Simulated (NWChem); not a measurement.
```json
[
 {"": "A", "SMILES": "[NH2][Nb](=[O])([Cl])[Cl]", "formula": "NbNH2OCl2", "geometry optimised at": "PBE0/def2-SVP"},
 {"": "B", "SMILES": "[NH]=[Mo]([NH2])(=[O])[F]", "formula": "MoN2H3OF", "geometry optimised at": "PBE0/def2-SVP"},
 {"": "C", "SMILES": "O[SiH]1OCO1", "formula": "CH4O3Si", "geometry optimised at": "PBE-D3(BJ)/def2-SVP"},
 {"": "D", "SMILES": "ClC(C)C", "formula": "C3H7Cl", "geometry optimised at": "PBE0/def2-SVP"}
]
```

Q: Rank by dipole moment, lowest first, as NWChem gives it at KT2/def2-SVP; def2 core potentials past Kr. Flexible species stand in one conformer each, which need not be the lowest.

A: C (1.02 D), D (1.92 D), B (3.12 D), A (3.60 D)
